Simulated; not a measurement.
The numbers below are computed, except where a source is named.
All-electron atom: neutral chromium in [Ar] 3d5 4s1. Code: a radial shooting solver on a logarithmic mesh with Libxc functionals. Model: scalar-relativistic Kohn-Sham, RPBE, spin-unpolarised, spherical densities, finite nucleus; Fermi nuclear charge, rms radius 3.6452 fm.

Local quantities along the radius. ELF = 1/(1 + alpha^2) is the electron localisation function; alpha = (tau - tau_W)/tau_unif compares the Pauli kinetic energy density with that of the uniform gas; r v_xc is r times the local exchange-correlation potential (hartree bohr). tau is taken from the large components.

r (bohr)	ELF	alpha	r v_xc
0.003629	1.000	0.01589	-0.1111
0.004764	1.000	0.01685	-0.1317
0.006253	1.000	0.01838	-0.1578
0.008274	1.000	0.02084	-0.1913
0.01086	0.999	0.02461	-0.2311
0.01425	0.999	0.03075	-0.2779
0.01886	0.998	0.04171	-0.3327
0.02476	0.996	0.06169	-0.3896
0.03249	0.990	0.1027	-0.4450
0.04265	0.963	0.1969	-0.4911
0.05643	0.836	0.4437	-0.5193
0.07408	0.499	1.002	-0.5239
0.09723	0.276	1.619	-0.5238
0.1286	0.385	1.263	-0.6166
0.1689	0.687	0.6745	-0.7693
0.2216	0.830	0.4530	-0.8683
0.2933	0.768	0.5496	-0.8607
0.3849	0.312	1.483	-0.7383
0.5053	0.165	2.247	-0.6755
0.6685	0.606	0.8062	-0.9388
0.8775	0.791	0.5139	-1.058
1.152	0.700	0.6551	-1.008
1.524	0.376	1.289	-0.8400
2	0.148	2.399	-0.6952
2.626	0.139	2.486	-0.6577
3.474	0.204	1.974	-0.6305
4.56	0.196	2.025	-0.4937
5.985	0.101	2.978	-0.4620
7.919	0.019	7.266	-0.3625
10.39	0.001	33.13	-0.1756

On this mesh the ELF has minima near r = 0.097, 0.44, 2.3 bohr, which separate the shells, and maxima near 0.26 (0.83), 0.88 (0.79), 4.0 (0.21).

Run time: the run behind this took 0.13 s of wall time on one thread of Arm Neoverse N1. The host was shared with other jobs.
